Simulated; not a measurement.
Input (PBE-QIDH/def2-TZVPD):

Input:
```yaml
crystal:
  periodic: [false, false, false]
  atoms:
    - {symbol: Hg, position_ang: [0.79381529, -0.41421953, -0.64158118]}
    - {symbol: Br, position_ang: [-1.06307004, 1.64674589, -0.21714063]}
    - {symbol: Br, position_ang: [-0.75136491, -0.69995839, 1.68361190]}
basis:
  gaussian:
    orbitals: def2-TZVPD
hamiltonian:
  xc: {name: PBE-QIDH}
magnetization: {spin_polarized: true, initial_magnetization: 2}
correlation: {electrons: outside_noble_gas}
```

Output:

```
WARN dft: RAYON_NUM_THREADS=1 ignored (pool sized by the plan → 1); use --threads N
Functional definition: PBE-QIDH
integrals: 0.26 GiB planned
1103 factors; integrals over basis functions are off by at most 7.9e-4 eV
mean field: 1.54 GiB planned
mean field evaluation 1: about -144219.9676 eV, gradient 9.2e0 eV
mean field evaluation 2: about -144220.1152 eV, gradient 9.3e0 eV
mean field evaluation 4: about -144220.8898 eV, gradient 1.4e0 eV
mean field evaluation 8: about -144220.9357 eV, gradient 1.3e-1 eV
mean field evaluation 16: about -144220.9376 eV, gradient 9.5e-3 eV
mean field evaluation 32: about -144220.9365 eV, gradient 1.9e-1 eV
mean field -144220.93758083 eV, -5300.0216996331 hartree, gradient 6.2e-6 eV, S^2 2.024600; 6 other end points of the search recorded, 0 dependent functions left out
32 core orbitals not correlated
reference -144220.93759805 eV, -5300.0217002656 hartree; 14, 12 occupied and 114, 116 virtual orbitals, 1103 factors
second order -19.44453467 eV of doubles, -0.00000000 eV of singles
Total energy: -144227.41910960 eV, -5300.2598914219 hartree
```
